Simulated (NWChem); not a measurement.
```tsv
	SMILES	formula	geometry optimised at
A	[SnH2]([F])[O]C	CH5FOSn	PBE0/def2-SVP
B	[SiH](O)(CC)F	C2H7FOSi	PBE0/def2-SVP
C	B(NC)F	CH5BFN	B3LYP/6-31G* (spherical d)
D	S[Te]O[SiH3]	SiH4TeSO	PBE0/def2-SVP
```

Problem. Rank by dipole moment, lowest first, as NWChem gives it at KT2/def2-SVP; def2 core potentials past Kr. Flexible species stand in one conformer each, which need not be the lowest.

Solution. D (1.18 D), A (2.20 D), C (2.51 D), B (2.98 D)
